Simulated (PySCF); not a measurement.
Someone meant to run HF/def2-SVP, IEF-PCM(water) run with PySCF on HLiO, triplet, geometry from GFN2-xTB (such geometries of metal compounds can be far from the true shape) (a higher spin typed on purpose: for a closed-shell molecule this is an excited state).

The PySCF input:
```python
from pyscf import gto, scf, solvent

mol = gto.Mole()
mol.atom = '''
    Li   -0.00000000   -0.00000000   -1.62820347
    O     0.00000000    0.00000000    0.43599268
    H     0.00000000    0.00000000    1.39666898
'''
mol.basis = 'def2-svp'
mol.spin = 2
mol.verbose = 3
mol.build()

mf = scf.UHF(mol)
mf.PCM()
mf.kernel()
```

What the program printed (banner, timings and long lists left out):

```
converged SCF energy = -82.7593549910805  <S^2> = 2.0049216  2S+1 = 3.0032793
```

Task: Diagnose this run.

Result: mf.PCM() returns a new object, which wasn't kept. The run ends without an error, but with the wrong result: -82.75935 Eh against -82.77172 Eh for the correct input (7.76 kcal/mol). Mend: mf = mf.PCM().
```diff
 mf = scf.UHF(mol)
-mf.PCM()
+mf = mf.PCM()
+mf.with_solvent.method = 'IEF-PCM'
+mf.with_solvent.eps = 78.3553
 mf.kernel()
```
